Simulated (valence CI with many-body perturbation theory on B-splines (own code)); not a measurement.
Values are calculated unless marked as measured or tabulated.
## Ladder of approximations for Mt43+

Level of theory: relativistic CI+MBPT: six valence electrons over a frozen Dirac-Fock core [Kr] 4d10 4f14, a basis of 9 s, 9 p, 8 d, 6 f, 3 g, 1 h functions for each j, with the one-electron correlation potential Σ1 (screened to all orders), the two-electron term Σ2, the three-electron term Σ3, Breit, model QED; selected single and double excitations, second order for the rest, scaled by the run's own slope (own B-spline code, finite nucleus).

The last digits are not significant, and no measured levels were compared; by estimate large intervals hold to a few tenths of a per cent, small ones and those within an open d or f shell to about a per cent. The list stops below the first excitations out of the core. The start configuration was taken from a lighter ion of the sequence.

Each rung adds one term. CI alone is the Dirac-Coulomb CI over the frozen core; QED comes last and gives the full result, which names the levels. Energies are above (5s^2 5p1/2^2 5p3/2^2) J=2 on the same rung, in cm⁻¹.

Levels are named by their leading jj configuration (3d3/2^4 stands for four electrons in 3d with j = 3/2), which in mixed levels can hold well under half, so a name can repeat and another be missing.

| Level | CI alone | Σ1 | Σ2 | Σ3 | Breit | QED | Full |
| --- | --- | --- | --- | --- | --- | --- | --- |
| (5s^2 5p1/2^2 5p3/2^2) J=0 | 61987 | +29 | -1905 | -288 | +366 | 0 | 60190 |
| (5s^2 5p1/2^2 5p3/2 5d3/2) J=2 | 1277480 | +1460 | +533 | +255 | -1630 | -3684 | 1274420 |
| (5s^2 5p1/2^2 5p3/2 5d3/2) J=0 | 1295660 | +1467 | -155 | +254 | -1283 | -3690 | 1292260 |
| (5s^2 5p1/2^2 5p3/2 5d3/2) J=1 | 1304310 | +1487 | -1044 | +242 | -1592 | -3703 | 1299710 |
| (5s^2 5p1/2^2 5p3/2 5d3/2) J=3 | 1305600 | +1486 | +201 | +99 | -1848 | -3678 | 1301860 |
| (5s^2 5p1/2^2 5p3/2 5d5/2) J=4 | 1587410 | +3080 | +1162 | +299 | -5860 | -3061 | 1583030 |
| (5s^2 5p1/2^2 5p3/2 5d5/2) J=2 | 1621350 | +3135 | -2239 | +403 | -5908 | -3106 | 1613630 |
| (5s^2 5p1/2^2 5p3/2 5d5/2) J=3 | 1695310 | +3165 | -8879 | +238 | -5857 | -3078 | 1680900 |
| (5s^2 5p1/2^2 5p3/2 5d5/2) J=1 | 1718060 | +3174 | -6721 | -84 | -5586 | -3064 | 1705780 |
| (5s^2 5p1/2 5p3/2^3) J=1 | 1759360 | +8541 | +8078 | +427 | -18740 | +109 | 1757770 |
| (5s^2 5p1/2 5p3/2^3) J=2 | 1787850 | +8540 | +7354 | +214 | -18912 | +106 | 1785150 |
| (5s^2 5p1/2^2 5d3/2^2) J=2 | 2576980 | +2931 | +479 | +412 | -3470 | -7399 | 2569930 |
| (5s^2 5p1/2^2 5d3/2^2) J=0 | 2638090 | +2969 | -1652 | +112 | -3032 | -7388 | 2629100 |
| (5s 5p1/2^2 5p3/2^3) J=2 | 2637520 | +7952 | +5566 | +630 | -8576 | -11865 | 2631230 |
| (5s 5p1/2^2 5p3/2^3) J=1 | 2726760 | +8082 | -609 | +289 | -8909 | -11554 | 2714060 |

The middle columns are the shifts that each term adds.

(1) How does the ionisation energy move along the ladder, and which term matters most?

Answers

(1) CI alone 1731.1, + Σ1 1733.4, + Σ2 1734.9, + Σ3 1734.4, + Breit 1733.0, + QED 1732.7 eV. The largest step is Σ1, 2.3 eV.

The calculation behind this needed 6.5 min on one thread of Intel Xeon at 2.3 GHz. The host was shared with other jobs, which can slow a run.
